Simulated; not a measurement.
Neutral oganesson, 118 electrons, occupied as [Rn] 5f14 6d10 7s2 7p6 (a chosen configuration; the ground configuration is not known).

Calculated with a radial shooting solver on a logarithmic mesh with Libxc functionals: Dirac Kohn-Sham, BLYP, spin-unpolarised, spherical densities, finite nucleus; Fermi nuclear charge, rms radius 6.14 fm (estimated from 0.836 A^(1/3) + 0.57 fm).

Energy parts (hartree):
total: -54844.4129
kinetic: 83824.5684
electron-nucleus: -156976.7096
Hartree: 19095.3282
exchange-correlation: -787.6000

Orbitals (lengths in bohr, moments of r in powers of bohr; <r^-3> diverges for s and p1/2):
| orbital | occ. | eigenvalue (hartree) | <r^-3> |
|---|---|---|---|
| 1s1/2 | 2 | -8142.463 | - |
| 2s1/2 | 2 | -1700.601 | - |
| 2p1/2 | 2 | -1668.235 | - |
| 2p3/2 | 4 | -1125.169 | 91150 |
| 3s1/2 | 2 | -461.7980 | - |
| 3p1/2 | 2 | -443.7007 | - |
| 3p3/2 | 4 | -311.1525 | 25460 |
| 3d3/2 | 4 | -280.5538 | 4630 |
| 3d5/2 | 6 | -259.6144 | 2924 |
| 4s1/2 | 2 | -135.9045 | - |
| 4p1/2 | 2 | -126.5108 | - |
| 4p3/2 | 4 | -88.06814 | 7657 |
| 4d3/2 | 4 | -72.99281 | 1377 |
| 4d5/2 | 6 | -67.19261 | 834.4 |
| 4f5/2 | 6 | -47.49960 | 230.9 |
| 4f7/2 | 8 | -45.76376 | 206.6 |
| 5s1/2 | 2 | -37.53321 | - |
| 5p1/2 | 2 | -33.13009 | - |
| 5p3/2 | 4 | -21.68036 | 2278 |
| 5d3/2 | 4 | -15.14942 | 377.4 |
| 5d5/2 | 6 | -13.60077 | 223.8 |
| 6s1/2 | 2 | -8.01074 | - |
| 6p1/2 | 2 | -6.27750 | - |
| 5f5/2 | 6 | -5.76141 | 49.36 |
| 5f7/2 | 8 | -5.40146 | 43.49 |
| 6p3/2 | 4 | -3.54123 | 515.6 |
| 6d3/2 | 4 | -1.43174 | 64.24 |
| 6d5/2 | 6 | -1.17611 | 36.26 |
| 7s1/2 | 2 | -0.98525 | - |
| 7p1/2 | 2 | -0.53154 | - |
| 7p3/2 | 4 | -0.19706 | 50.53 |

The highest occupied level is 7p3/2 at -5.362 eV. Summed over all electrons, <r^2> = 99.42 bohr^2, which gives a Langevin (diamagnetic) susceptibility term of -78.7 x 10^-6 cm^3/mol. The electron density at the nucleus is 6.104e+07 e/bohr^3. The density falls to 0.001 e/bohr^3 at r = 4.89 bohr.

Cost: the calculation behind this needed 0.21 s (wall time) on one thread (processor not recorded).
